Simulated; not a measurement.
Calculated with an electronic-structure code (gas phase, PBE0-D4/def2-TZVP geometries, no zero-point term in ΔE). CCSD(T)/CBS is the MP2 limit (def2-TZVPP, def2-QZVPP) plus CCSD(T) − MP2 in def2-TZVPP, frozen cores. DFT in def2-TZVPP. B3LYP here is the variant with VWN-RPA as its local correlation; programs differ in this. One conformer a species, not always the lowest. Close contacts that the SMILES don't draw, and that count in the energies: S···Al 2.50 Å in `N[SiH2][AlH][SiH2]S`.

Reaction (cleavage of the Si–Al bond): `N[SiH2][AlH][SiH2]S` + `N[SiH](S)Cl` → `N[SiH2]S[SiH](N)Cl` + `[AlH2][SiH2]S`

`N[SiH2][AlH][SiH2]S`:

Z-matrix (Å, degrees):
```
Si
Al 1 2.446
N 1 1.729 2 112.4
H 1 1.492 2 112.9 3 -121.2
H 1 1.508 2 105.9 3 125.4
S 2 2.504 1 103.5 3 -99.2
Si 2 2.401 1 112.6 3 -157.0
H 2 1.586 1 131.5 3 28.0
H 3 1.006 1 119.8 2 38.8
H 3 1.008 1 120.1 2 -177.5
H 6 1.345 2 92.3 1 -14.6
H 7 1.489 2 124.9 1 178.0
H 7 1.488 2 127.2 1 2.3
```

`N[SiH](S)Cl`:

```xyz
8

N    -1.107    0.646    0.609
Si   -0.037   -0.276   -0.324
S     1.694    0.930   -0.562
Cl    0.559   -2.084    0.488
H    -2.096    0.453    0.601
H    -0.811    1.078    1.470
H    -0.728   -0.633   -1.579
H     2.526   -0.114   -0.702
```

`N[SiH2]S[SiH](N)Cl`:

```xyz
13

N     0.772   -1.587    0.958
Si    0.709   -1.397   -0.736
S     1.102    0.585   -1.532
Si   -0.122    1.692   -0.221
N    -1.542    0.802    0.122
Cl    0.722    2.045    1.628
H     1.660   -1.496    1.427
H     0.041   -1.149    1.497
H    -0.627   -1.823   -1.209
H     1.781   -2.210   -1.358
H    -0.283    3.034   -0.825
H    -2.080    0.419   -0.640
H    -2.132    1.086    0.889
```

`[AlH2][SiH2]S`:

```xyz
8

Al    1.544    0.936   -0.263
Si   -0.577   -0.096    0.427
S    -1.065   -1.588   -1.041
H     2.283    0.460   -1.584
H     2.175    2.089    0.627
H    -1.675    0.911    0.522
H    -0.472   -0.720    1.779
H    -2.212   -1.992   -0.467
```

```tsv
level	ΔE (kJ/mol)
B3LYP-D4	-64.1
ωB97X-V	-64.1
ωB97M-V	-63.5
r2SCAN	-52.2
```

Problem. What does CCSD(T)/CBS give? (Estimate.)

Solution. The calculation gave: -62.7 kJ/mol. The listed levels differ from it by -1.4, -1.4, -0.8, 10.5 kJ/mol.

Largest T1 diagnostic among the species: 0.013.

From PBE to PBE0 (25 % exact exchange), in def2-TZVPP and without D4, ΔE moves by −9.3 kJ/mol. In def2-TZVPP, CCSD(T) changes the Hartree–Fock value by +26.9 kJ/mol (the triples alone add +3.5 kJ/mol) and MP2 changes it by +17.5 kJ/mol. The D4 term adds −7.5 kJ/mol with B3LYP and −4.3 kJ/mol with PBE0; it sums over pairs of atoms, weighted by their polarisabilities, and B3LYP, whose exchange is more repulsive, gets the larger term.

CCSD(T)/CBS has its own doubt, a few kJ/mol and more with outer-core shells, so smaller differences from it don't rank the levels.

Wall-clock times of runs on species here (8 to 13 atoms): PBE0-D4/def2-TZVPP single point (4 runs), 1.9 to 4 s each on 2 to 4 threads, plus one NVIDIA H100 GPU for one of the runs; wB97X-V/def2-TZVPP single point (4 runs), 4.2 to 11 s each on 2 to 4 threads, plus one NVIDIA H100 GPU for one of the runs; B97M-V/def2-TZVPP single point (3 runs), 9 to 11 s each on 2 to 4 threads; MP2/def2-QZVPP single point (4 runs), 7 to 20 s each on 2 to 4 threads, plus one NVIDIA H100 GPU for one of the runs; PBE0-D4/def2-TZVP relaxation (4 runs), 36 to 81 s each on 2 to 4 threads, plus one NVIDIA H100 GPU for one of the runs; PBE0-D4/def2-TZVP vibrational analysis (3 runs), 91 s to 3.9 min each on 2 to 4 threads. They ran on various AMD EPYC and Arm Neoverse processors (where recorded). Some hosts and some GPUs were shared with other jobs. The program was a development build.
